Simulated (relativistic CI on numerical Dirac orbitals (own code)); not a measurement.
## Calculated levels, Md²⁺

Calculated at this level of theory: Dirac-Coulomb-Breit CI, orbitals from a KLI potential per configuration, a model potential for QED, valence Slater integrals scaled by 0.85, P86 correlation energy added to each configuration (own radial code, finite nucleus).

Configuration list (outside the closed core [Xe] 4f14 5d10 6s2): 5f13.6p6, 5f12.6p6.7s, 5f12.6p6.6d, 5f12.6p6.7p, 5f12.6p6.8s, 5f12.6p6.6f, 5f13.6p5.6d, 5f12.6p6.7d, 5f12.6p6.8p, 5f11.6p6.7s.7p, 5f12.6p6.9s, 5f12.6p6.8d, 5f11.6p6.6d.7p, 5f12.6p6.9p, 5f12.6p6.7f, 5f12.6p6.5g, 5f13.6p5.6f, 5f14.6p5, 5f13.6p5.7s, 5f11.6p6.6f.7s. Double excitations out of closed p, d and f shells are left out; levels of such configurations are missing from the list, as are those of other unlisted configurations, and high levels can miss mixing partners.

The lowest level is 5f13.6p6 2F°_7/2, with 100 % of that term; Hund's rules for 5f13.6p6 give 2F° with J = 7/2, in agreement.

```csv
No.,Configuration,Term,J,E (cm⁻¹),%,Next component (%),Landé g
1,5f13.6p6,2F°,7/2,0.0,100,,1.142
2,5f13.6p6,2F°,5/2,15701.3,99,,0.856
3,5f12.6p6.7s,4H,13/2,22857.8,95,3 2I,1.226
4,5f12.6p6.7s,2H,11/2,23839.5,64,30 4H,1.098
5,5f12.6p6.7s,4F,9/2,26200.7,57,31 2G,1.245
6,5f12.6p6.7s,2F,7/2,26943.7,40,36 2G,1.040
7,5f12.6p6.6d,4F,9/2,30301.9,74,13 4G,1.286
8,5f12.6p6.6d,2K,15/2,34339.6,53,37 4K,1.079
9,5f12.6p6.6d,4G,11/2,34616.4,72,17 4H,1.225
10,5f12.6p6.6d,4F,7/2,34999.9,38,28 2F,1.182
11,5f12.6p6.7s,2D,5/2,36268.1,29,11 5f12.6p6.6d 2D,1.208
12,5f12.6p6.7s,2D,3/2,36697.0,45,36 4F,0.735
13,5f12.6p6.6d,4K,17/2,36865.2,97,3 2L,1.172
14,5f12.6p6.6d,2F,5/2,37651.0,28,16 4D,1.110
15,5f12.6p6.6d,4H,13/2,37660.0,42,29 4I,1.145
16,5f12.6p6.7s,4H,9/2,38100.5,25,17 2H,1.035
17,5f12.6p6.7s,4H,11/2,38515.7,66,30 2H,1.122
18,5f12.6p6.7s,4H,9/2,38744.3,41,13 2H,1.039
19,5f12.6p6.6d,2H,11/2,38811.7,32,26 2I,1.080
20,5f12.6p6.6d,2F,7/2,40197.3,30,25 4F,1.071
21,5f12.6p6.6d,4I,15/2,40791.0,84,15 2K,1.178
22,5f12.6p6.6d,2I,13/2,41020.7,42,41 4H,1.132
23,5f12.6p6.6d,2H,11/2,41724.6,43,40 4G,1.156
24,5f12.6p6.6d,2G,9/2,41937.1,22,18 4F,1.137
25,5f12.6p6.6d,4G,9/2,42293.3,19,18 5f12.6p6.7s 2G,1.137
26,5f12.6p6.7s,4F,7/2,42570.6,31,22 4H,1.019
27,5f12.6p6.6d,2D,3/2,42685.7,57,15 4D,0.921
28,5f12.6p6.7s,2F,7/2,42959.0,40,38 4F,1.158
29,5f12.6p6.7s,4F,5/2,43186.2,45,44 2F,0.960
30,5f12.6p6.6d,2H,11/2,43249.1,43,21 2I,1.072
31,5f12.6p6.6d,4P,5/2,43559.7,29,22 2F,1.194
32,5f12.6p6.6d,2G,9/2,43904.6,37,23 4F,1.130
33,5f12.6p6.6d,4D,7/2,44471.3,27,19 4G,1.148
34,5f12.6p6.6d,4H,13/2,45292.6,59,34 2I,1.158
35,5f12.6p6.6d,4G,5/2,48020.3,32,28 2F,0.874
36,5f12.6p6.6d,2D,3/2,48085.9,39,22 2P,0.879
37,5f12.6p6.6d,2F,7/2,48542.8,29,21 2G,1.043
38,5f12.6p6.6d,4K,13/2,49347.2,62,23 2K,0.974
39,5f12.6p6.6d,4F,5/2,49566.8,42,19 2F,1.008
40,5f12.6p6.6d,2G,7/2,51095.9,27,22 2F,1.001
41,5f12.6p6.7s,4P,1/2,51401.5,22,20 5f12.6p6.6d 2S,1.810
42,5f12.6p6.6d,4D,5/2,51714.7,41,24 2D,1.138
43,5f12.6p6.6d,2G,9/2,51810.3,40,39 4H,1.045
44,5f12.6p6.6d,4I,11/2,52590.2,39,27 2H,0.995
45,5f12.6p6.6d,4D,3/2,52800.1,47,36 4F,0.903
```

Energies count from the lowest computed level; ° marks odd parity.

The mean weight of the leading LS term, summed over parents, in these 45 levels is 47 %, and that of the leading jj configuration (from the same eigenvectors) 73 %, so jj coupling describes them better and the LS labels are nominal.

Correlation outside the listed configurations is missing or only estimated: errors of thousands of cm⁻¹ between configurations and terms are usual at this charge. Rates and lifetimes follow the computed energies and can be off by large factors. The fine structure of a lone outer electron comes out too small, for d and f at times inverted, and misplaced configurations move strength between like terms.

LS names give the leading component of a level, which can be under half, so a name can repeat, a term be missing and a line seem to break the LS rules.

Timing: the run behind this took 6.3 s of wall time on one thread of Intel Xeon 6975P-C (Granite Rapids). The host was shared with other jobs, which can slow a run.
